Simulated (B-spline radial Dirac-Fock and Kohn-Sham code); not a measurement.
# Form factor and incoherent scattering function of Ti⁹⁺

System: titanium as Ti⁹⁺, 1s2 2s2 2p6 3s2 3p1.

The computed values come from a radial finite-basis atomic code: relativistic Hartree-Fock (Dirac-Fock) wave functions, averaged over the configuration. f₀ is the Fourier transform of the spherical electron density, S the Waller-Hartree incoherent function, and s = sin θ/λ. The electron scattering factor follows from the Mott-Bethe formula f_e = 0.023934 Å⁻¹·(Z − f₀)/s².

```csv
s (Å⁻¹),f₀,S,f_e (Å)
0,13.000,0.000,–
0.06,12.906,0.138,60.457
0.07,12.873,0.187,44.581
0.09,12.792,0.304,27.209
0.11,12.692,0.446,18.412
0.13,12.574,0.610,13.349
0.16,12.367,0.890,9.006
0.2,12.043,1.310,5.958
0.24,11.675,1.759,4.290
0.3,11.069,2.436,2.907
0.37,10.328,3.171,2.041
0.46,9.402,3.976,1.425
0.57,8.399,4.778,1.002
0.7,7.428,5.593,0.712
0.87,6.412,6.575,0.493
1.07,5.398,7.631,0.347
1.32,4.273,8.749,0.244
1.63,3.144,9.800,0.170
2.02,2.210,10.664,0.116
2.49,1.628,11.275,0.079
3.08,1.305,11.746,0.052
3.8,1.097,12.143,0.035
4.69,0.893,12.482,0.023
```

f₀ starts at the number of electrons, 13, and has fallen to half at s ≈ 0.86 Å⁻¹. The sum of ⟨r²⟩ over the electrons is 3.559 bohr². For an ion f_e diverges as s goes to zero, because of the net charge.
